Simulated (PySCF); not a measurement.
Cards and structures have been mixed up. Pair them.

Structures:
1. `[O+]#[C-]->[Ru+2]1234(<-[SbH3])(<-[C-]#[O+])<-[cH]5[cH]->1[cH]->2[cH-]->3[cH]->45`
2. `C=CC#CC#N`
3. `C=CC[AsH2]`
4. `N#Cc1ccccc1F`
5. `FP(F)(F)(F)F`

Card P (geometry PBE0-D3(BJ)/def2-TZVP):
* Rotational constants A, B, C: 3.730, 3.112, 3.107 GHz
* Static isotropic polarisability (CAM-B3LYP/aug-cc-pVTZ): 26.0 au
* Isotropic shieldings of nuclei other than C and H, by class (GIAO B97-2/pcSseg-2): 241 (2 F), 251 (3 F), 382 (1 P) ppm
* Point group: D3h
* Lowest triplet excitation (Tamm–Dancoff) (TDA CAM-B3LYP/aug-cc-pVTZ): 10.03 eV

Card Q (geometry PBE0-D3(BJ)/def2-SVP):
* Rotational constants A, B, C: 15.737, 1.951, 1.882 GHz
* Static isotropic polarisability (wB97X-D/def2-SVPD): 72.2 au
* Vertical ionisation energy (ΔSCF wB97X-D/def2-SVPD): 9.12 eV
* Isotropic shieldings of nuclei other than C and H, by class (GIAO KT2/pcSseg-2): 1661 (1 As) ppm
* Largest of the computed one-bond spin–spin couplings (means over like bonds) (B3LYP/pcJ-1 (pcSseg-1 on As), spin–dipole term left out): 13C–1H +170.1, 13C–1H +164.1, 13C–1H +160.1, 13C–1H +143.7 (×2), 13C–13C +76.8, 13C–13C +46.3 Hz
* Lowest singlet excitation (TDDFT wB97X-D/def2-SVPD): 6.31 eV (197 nm, f = 0.161)
* Strongest line among the 10 lowest singlet transitions (TDDFT wB97X-D/def2-SVPD): S5 at 7.16 eV (173 nm, f = 0.436)

Card R (geometry PBE0-D3(BJ)/def2-SVP):
- Rotational constants A, B, C: 40.128, 1.369, 1.324 GHz
- Static isotropic polarisability (PBE0/def2-SVPD): 73.4 au
- Dipole moment (PBE0/def2-SVPD): 5.19 D
- Strongest line among the 10 lowest singlet transitions (TDDFT PBE0/def2-SVPD): S4 at 6.61 eV (188 nm, f = 0.843)
- Isotropic shieldings of nuclei other than C and H, by class (GIAO PBE/pcSseg-2): -58 (1 N) ppm

Card S (geometry PBE0-D3(BJ)/def2-SVP):
* Rotational constants A, B, C: 0.831, 0.483, 0.445 GHz
* Static isotropic polarisability (CAM-B3LYP/def2-SVPD): 143.5 au
* HOMO energy (CAM-B3LYP/def2-SVPD): -12.86 eV
* Point group: Cs
* 13C chemical shifts (computed TMS as zero) by class (GIAO PBE0/pcSseg-1 (def2-TZVP on Ru, def2-TZVP on Sb)): 217.5 (2 C), 91.6 (5 C) ppm

Card T (geometry PBE0-D3(BJ)/def2-TZVP):
- Rotational constants A, B, C: 2.958, 1.530, 1.009 GHz
- Dipole moment (B97-2/pcSseg-2): 5.37 D
- Point group: Cs
- Isotropic shieldings of nuclei other than C and H, by class (GIAO B97-2/pcSseg-2): -56 (1 N), 280 (1 F) ppm
- HOMO energy (B97-2/pcSseg-2): -7.64 eV
- 13C chemical shifts (computed TMS as zero) by class (GIAO B97-2/pcSseg-2): 174.9 (1 C), 142.7 (1 C), 140.8 (1 C), 129.7 (1 C), 122.3 (1 C), 120.3 (1 C), 108.7 (1 C) ppm

Species are written as SMILES; each is one conformer at its optimised geometry, gas phase (atoms past krypton carry core potentials, spin–orbit coupling is left out); the electronic structure was computed with PySCF and density fitting. NMR classes are plain means over equivalent atoms (diastereotopic ones count apart unless rotation or inversion swaps them), as if these changed places fast.

Task: Which card belongs to which structure?

Result: P = 5, Q = 3, R = 2, S = 1, T = 4. What ties each card to its structure:
- 1 (card S), [C7H8O2RuSb]+, monoisotopic mass 346.9 u, 11 heavy atoms: 7 C in 2 classes; a HOMO at -12.86 eV for the only species of charge +1; the least shielded carbon (217.5 ppm) is a carbon bonded to O and Ru; an asymmetric top with C = 0.445 GHz, the lowest such constant on the cards; polarisability 143.5 au for 160 electrons. NMR values of atoms bound to Ru lack the spin–orbit term that these neighbours bring.
- 2 (card R), C5H3N, monoisotopic mass 77.0 u, 6 heavy atoms: an asymmetric top with C = 1.324 GHz; polarisability 73.4 au for 40 electrons; dipole 5.19 D.
- 3 (card Q), C3H7As, monoisotopic mass 118.0 u, 4 heavy atoms: an asymmetric top with C = 1.882 GHz; polarisability 72.2 au for 58 electrons.
- 4 (card T), C7H4FN, monoisotopic mass 121.0 u, 9 heavy atoms: 7 C in 7 classes; the least shielded carbon (174.9 ppm) is an aromatic C–F carbon; an asymmetric top with C = 1.009 GHz; dipole 5.37 D.
- 5 (card P), PF5, monoisotopic mass 126.0 u, 6 heavy atoms: point group D3h; a prolate symmetric top (constants that symmetry makes equal differ by optimisation noise) with C = 3.107 GHz, the highest such constant on the cards; polarisability 26.0 au for 60 electrons.

Run times: 15 timed runs behind this (inputs of 6 to 19 atoms) needed 12 s to 6.9 min of wall time each (median 39 s), on 1 to 2 threads of various AMD EPYC and Arm Neoverse processors (where recorded). Of these: PBE0-D3(BJ)/def2-SVP geometry optimisation (3 runs, 9 to 19 atoms), 14 s to 5.4 min each on one thread; TDDFT CAM-B3LYP/aug-cc-pVTZ (6 atoms), 31 s on 2 threads; PBE/pcSseg-2 NMR shielding (9 atoms), 32 s on one thread; B97-2/pcSseg-2 NMR shielding (2 runs, 6 to 13 atoms), 12 to 71 s each on 1 to 2 threads; TDDFT PBE0/def2-SVPD (9 atoms), 51 s on one thread; PBE0-D3(BJ)/def2-TZVP geometry optimisation (2 runs, 6 to 13 atoms), 1.7 to 6.9 min each on 1 to 2 threads. This isn't a like-for-like benchmark. Some hosts were shared, so the times are rough.
